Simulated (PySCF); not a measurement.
Isomers of C6H11NSi2.

All values: B3LYP/def2-SVPD (PySCF) at PBE0-D3(BJ)/def2-SVP geometries, gas phase, one conformer each. Core orbitals are frozen in the response; Δα² is half the sum of the squared differences of the principal polarisabilities.

Question: Rank by mean static polarisability, highest first.
A. `[CH3:1][CH:2]([CH3:3])[Si@@H:4]([C:5]#[N:6])[C:7]#[C:8][SiH3:9]` with C1–C2–Si4–C5 -57°
B. `[N:1]#[C:2][Si@H:3](/[CH:4]=[CH:5]\[SiH3:6])[CH:7]1[CH2:8][CH2:9]1` with C2–Si3–C4–C5 164°, C2–Si3–C7–C8 145°
C. `[NH2:1][SiH2:2][c:3]1[cH:4][cH:5][c:6]([SiH3:7])[cH:8][cH:9]1` with H–N1–Si2–C3 -156° and 62°, N1–Si2–C3–C4 -153°
D. `[N:1]#[C:2]/[CH:3]=[CH:4]/[CH2:5][SiH2:6]/[CH:7]=[CH:8]\[SiH3:9]` with C3–C4–C5–Si6 97°, C4–C5–Si6–C7 -66°, C5–Si6–C7–C8 84°
E. `[CH:1]#[C:2][CH2:3][C:4]#[C:5][Si@H:6]([SiH3:7])[NH:8][CH3:9]` with C5–Si6–N8–C9 68°

Answer: E (20.45 Å³), C (20.21 Å³), D (19.73 Å³), A (19.41 Å³), B (18.63 Å³).

Question: Rank by dipole moment, highest first.
A. `[NH2:1][Si@@H:2]([SiH3:3])[c:4]1[cH:5][cH:6][cH:7][cH:8][cH:9]1` with H–N1–Si2–Si3 43° and -177°, N1–Si2–C4–C5 -31°
B. `[CH3:1][CH:2]([CH3:3])[Si@@H:4]([C:5]#[N:6])[C:7]#[C:8][SiH3:9]` with C1–C2–Si4–C5 -57°
C. `[CH:1]#[C:2][CH2:3][C:4]#[C:5][Si@H:6]([SiH3:7])[NH:8][CH3:9]` with C5–Si6–N8–C9 68°
D. `[N:1]#[C:2]/[CH:3]=[CH:4]/[CH2:5][SiH2:6]/[CH:7]=[CH:8]\[SiH3:9]` with C3–C4–C5–Si6 97°, C4–C5–Si6–C7 -66°, C5–Si6–C7–C8 84°
E. `[N:1]#[C:2][Si@H:3](/[CH:4]=[CH:5]\[SiH3:6])[CH:7]1[CH2:8][CH2:9]1` with C2–Si3–C4–C5 164°, C2–Si3–C7–C8 145°
F. `[NH2:1][SiH2:2][c:3]1[cH:4][cH:5][c:6]([SiH3:7])[cH:8][cH:9]1` with H–N1–Si2–C3 -156° and 62°, N1–Si2–C3–C4 -153°

Answer: D (4.82 D), E (4.27 D), B (4.11 D), C (1.66 D), F (1.48 D), A (1.30 D).

Question: Rank by vertical ionisation energy (ΔSCF), highest first.
A. `[N:1]#[C:2]/[CH:3]=[CH:4]/[CH2:5][SiH2:6]/[CH:7]=[CH:8]\[SiH3:9]` with C3–C4–C5–Si6 97°, C4–C5–Si6–C7 -66°, C5–Si6–C7–C8 84°
B. `[NH2:1][SiH2:2][c:3]1[cH:4][cH:5][c:6]([SiH3:7])[cH:8][cH:9]1` with H–N1–Si2–C3 -156° and 62°, N1–Si2–C3–C4 -153°
C. `[NH2:1][Si@@H:2]([SiH3:3])[c:4]1[cH:5][cH:6][cH:7][cH:8][cH:9]1` with H–N1–Si2–Si3 43° and -177°, N1–Si2–C4–C5 -31°
D. `[CH3:1][CH:2]([CH3:3])[Si@@H:4]([C:5]#[N:6])[C:7]#[C:8][SiH3:9]` with C1–C2–Si4–C5 -57°

Answer: D (9.88 eV), A (9.21 eV), B (8.78 eV), C (8.54 eV).

All values together:

| SMILES | μ (D) | HOMO (eV) | LUMO (eV) | α (Å³) | Δα (Å³) | ΔSCF removal energy (eV) |
| --- | --- | --- | --- | --- | --- | --- |
| CC(C)[Si@@H](C#N)C#C[SiH3] | 4.11 | -8.10 | -1.37 | 19.41 | 6.75 | 9.88 |
| N[SiH2]c1ccc([SiH3])cc1 | 1.48 | -7.09 | -1.21 | 20.21 | 12.32 | 8.78 |
| C#CCC#C[Si@H]([SiH3])NC | 1.66 | -6.64 | -0.54 | 20.45 | 6.73 | 8.53 |
| N#C[Si@H](/C=C\[SiH3])C1CC1 | 4.27 | -8.12 | -1.75 | 18.63 | 6.89 | 9.91 |
| N[Si@@H]([SiH3])c1ccccc1 | 1.30 | -6.85 | -0.95 | 20.32 | 8.28 | 8.54 |
| N#C/C=C/C[SiH2]/C=C\[SiH3] | 4.82 | -7.39 | -1.73 | 19.73 | 8.49 | 9.21 |

Conformers: `[CH3:1][CH:2]([CH3:3])[Si@@H:4]([C:5]#[N:6])[C:7]#[C:8][SiH3:9]` with C1–C2–Si4–C5 -57°; `[NH2:1][SiH2:2][c:3]1[cH:4][cH:5][c:6]([SiH3:7])[cH:8][cH:9]1` with H–N1–Si2–C3 -156° and 62°, N1–Si2–C3–C4 -153°; `[CH:1]#[C:2][CH2:3][C:4]#[C:5][Si@H:6]([SiH3:7])[NH:8][CH3:9]` with C5–Si6–N8–C9 68°; `[N:1]#[C:2][Si@H:3](/[CH:4]=[CH:5]\[SiH3:6])[CH:7]1[CH2:8][CH2:9]1` with C2–Si3–C4–C5 164°, C2–Si3–C7–C8 145°; `[NH2:1][Si@@H:2]([SiH3:3])[c:4]1[cH:5][cH:6][cH:7][cH:8][cH:9]1` with H–N1–Si2–Si3 43° and -177°, N1–Si2–C4–C5 -31°; `[N:1]#[C:2]/[CH:3]=[CH:4]/[CH2:5][SiH2:6]/[CH:7]=[CH:8]\[SiH3:9]` with C3–C4–C5–Si6 97°, C4–C5–Si6–C7 -66°, C5–Si6–C7–C8 84°.

By how much does the ΔSCF value exceed −ε(HOMO) over the species that have both?

By 1.69 to 1.89 eV, 1.78 eV on average, over 6 species.

Cost: 6 timed runs behind this (TDDFT B3LYP/def2-SVPD; inputs of 20 atoms) needed 3.1 to 19 min of wall time each (median 10 min), on one thread of various AMD EPYC and Arm Neoverse processors. The hosts were shared, so the times are rough.
